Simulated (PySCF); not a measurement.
Planning calculations on `[NH]1[Ge@H]([CH2][SiH2]1)[CH3]` (14 atoms, 74 electrons) with PySCF and density fitting. Hardware: an Arm Neoverse V2 with one thread (shared host). Times on a shared machine are rough. SCF iterations of a TDDFT job count the ground state alone. Geometry: PBE0-D3(BJ)/def2-SVP.

Species: C₂H₉GeNSi.
Atom-mapped SMILES: `[CH3:1][Ge@H:2]1[CH2:3][SiH2:4][NH:5]1` (hydrogens: H6, H7, H8 on C1; H9 on Ge2; H10, H11 on C3; H12, H13 on Si4; H14 on N5)

```csv
job,basis functions,grid,SCF iterations,other work
"NMR shieldings, HF/pcSseg-1",161,level 2,10,7 response iterations
"geometry optimisation, PBE0-D3(BJ)/def2-SVP",137,level 1,49,8 gradients
"NMR shieldings, LDA/pcSseg-1",161,level 2,13,0 response iterations
"NMR shieldings, KT3/pcSseg-1",161,level 2,13,0 response iterations
"NMR shieldings, OPBE/pcSseg-1",161,level 2,13,0 response iterations
"NMR shieldings, KT2/pcSseg-1",161,level 2,13,0 response iterations
"NMR shieldings, BLYP/pcSseg-1",161,level 2,13,0 response iterations
"NMR shieldings, BP86/pcSseg-1",161,level 2,13,0 response iterations
"NMR shieldings, B3LYP/pcSseg-1",161,level 2,12,4 response iterations
"NMR shieldings, B97-D/pcSseg-1",161,level 2,13,0 response iterations
```

(1) Sort the jobs into tiers of rough cost, cheapest first; a new tier starts where the time jumps by half or more.

(2) What do these jobs cost together, and what share goes to the dearest?

(3) How much memory did the process hold at its peak in each job?

Results:

(1) 
- roughly 10 core-seconds: NMR shieldings, HF/pcSseg-1
- about 17 to 23 core-seconds: NMR shieldings, B3LYP/pcSseg-1; NMR shieldings, LDA/pcSseg-1; NMR shieldings, B97-D/pcSseg-1; NMR shieldings, KT3/pcSseg-1; NMR shieldings, OPBE/pcSseg-1; NMR shieldings, KT2/pcSseg-1; NMR shieldings, BLYP/pcSseg-1; NMR shieldings, BP86/pcSseg-1
- about 70 core-seconds: geometry optimisation, PBE0-D3(BJ)/def2-SVP

Within a tier the order means little. The dearest job ran the most SCF iterations (49 against 10 for the cheapest). Dearest over cheapest: a factor of about 7.

(2) About 4 core-minutes, of which geometry optimisation, PBE0-D3(BJ)/def2-SVP takes about 25 %.

(3) geometry optimisation, PBE0-D3(BJ)/def2-SVP: 0.55 GiB; NMR shieldings, B97-D/pcSseg-1: 0.82 GiB; NMR shieldings, KT3/pcSseg-1: 0.82 GiB; NMR shieldings, OPBE/pcSseg-1: 0.82 GiB; NMR shieldings, KT2/pcSseg-1: 0.82 GiB; NMR shieldings, BLYP/pcSseg-1: 0.82 GiB; NMR shieldings, BP86/pcSseg-1: 0.82 GiB; NMR shieldings, LDA/pcSseg-1: 0.83 GiB; NMR shieldings, HF/pcSseg-1: 0.87 GiB; NMR shieldings, B3LYP/pcSseg-1: 0.98 GiB.
